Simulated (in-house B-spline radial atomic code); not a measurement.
**RPA and G0W0 on LDA exchange-only: Ra⁵⁺**

Configuration [Xe] 4f14 5d10 6s2 6p3, highest spin, mean-field start LDA exchange-only. Computed with an all-electron radial atomic-structure program (B-spline basis): all electrons, scalar-relativistic (spin-free one-electron X2C), finite nucleus, each spin shell either full or empty, empty states to l = 9 with an (l + 1/2)⁻⁴ tail; G0W0 by contour deformation at full frequency.

Without the two-electron picture change, the correlation of inner shells comes somewhat too large for so heavy an element.

Spin-orbit coupling, left out, splits p levels strongly here.

Command:
```bash
python run_gw.py task.json out
```
Settings (radii: box in bohr, nucleus in fm):
```
Z                        88
electrons                83
configuration            [Xe] 4f14 5d10 6s2 6p3
hamiltonian              x2c
method                   lda,
lmax                     9
rms_radius               5.7211
spin_polarised           True
box_radius               10.43
intervals                66
```

Run time, properties included: 15 s on 1 thread of Arm Neoverse N1, on a shared host.

Energies (hartree):

```json
{"term": "mean-field total", "value": "-24952.64339"}
{"term": "Hartree-Fock functional on these orbitals", "value": "-24969.33071"}
{"term": "direct second order", "value": "-8.5713"}
{"term": "second-order exchange", "value": "2.1171"}
{"term": "SOSEX correction", "value": "2.0045"}
```

Q: What is the RPA correlation energy, and what remains with SOSEX?

A: RPA gives -7.5934 hartree (-2.49 eV per electron); RPA + SOSEX gives -5.5889, and the second-order doubles -6.4542 hartree (no singles). RPA lacks exchange-type terms and so overcorrelates at short range.

Quasi-particle levels (eV):

| level | occupied | mean field | Σx - vxc | Σc | QP weight | G0W0 |
| --- | --- | --- | --- | --- | --- | --- |
| 6p up | yes | -61.62 | -6.70 | ? | ? | ? |
| 6s down | yes | -79.00 | -5.04 | -2.78 | 0.954 | -86.82 |
| 5d down | yes | -117.13 | -13.65 | 1.13 | 0.911 | -129.65 |
| 6p down | no | -58.16 | 5.79 | -2.75 | 0.950 | -55.12 |

G0W0 = mean field + (Σx - vxc) + Σc, with Σc (partial-wave tail included) taken at the quasi-particle energy. Only the outer levels were computed. Levels of low weight are left out.

Q: Where does G0W0 put 6p up?

A: At -69.01 eV, with Σc = -0.69 eV and a quasi-particle weight of 0.945. The tabulated removal energy is 64 ± 2 eV (NIST, tabulated theory); the calculation leaves out spin-orbit coupling, Breit and QED terms, and what these don't explain is the method's own error.
